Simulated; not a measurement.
Values are calculated unless marked as measured or tabulated.
All-electron atom: the barium ion Ba+ in [Kr] 4d10 5s2 5p5 6s1 5d1 (not the ground configuration). Level of theory: Dirac Kohn-Sham, PBE, spin-unpolarised, spherical densities, point nucleus; open shells fill j = l - 1/2 first (a radial shooting solver on a logarithmic mesh with Libxc functionals).

Normalised radial functions P(r) = r R(r) (large component), r in bohr:

```
   r/bohr * 5d3/2, o 6s1/2 (the largest magnitude, 0.63, reaches the edge; | marks zero, & curves that meet)
 0.002663                             *o
 0.003638                             *o
  0.00497                             * o
  0.00679                             * o
 0.009276                             * o
  0.01267                             * o
  0.01718                             * o
  0.02346                             *o
  0.03206                             o*
  0.04379                           o |*
  0.05983                          o  | *
  0.08174                          o  |   *
   0.1117                            o|     *
   0.1525                             |  o    *
   0.2084                             |    o *
   0.2824                             | *o
   0.3859                        *o   |
   0.5271                 *   o       |
   0.7202                   *      o  |
   0.9839                             *       o
    1.344                             |           o *
    1.836                             |  o                     *
    2.509               o             |                          *
    3.427     o                       |                    *
    4.645       o                     |            *
    6.345                 o           |    *
    8.669                          o  |*
    11.84                             &
    16.18                             &
```

5d3/2: eigenvalue -8.216 eV, 2 radial nodes at r = 0.312, 0.985 bohr, <r> = 2.89 bohr, 90 % of the charge inside 4.46 bohr. 6s1/2: eigenvalue -8.118 eV, 5 radial nodes at r = 0.0316, 0.125, 0.329, 0.776, 1.93 bohr, <r> = 4.17 bohr, 90 % of the charge inside 6.00 bohr.

Cost: the calculation behind this took 0.18 s (wall time) on one thread (processor not recorded).
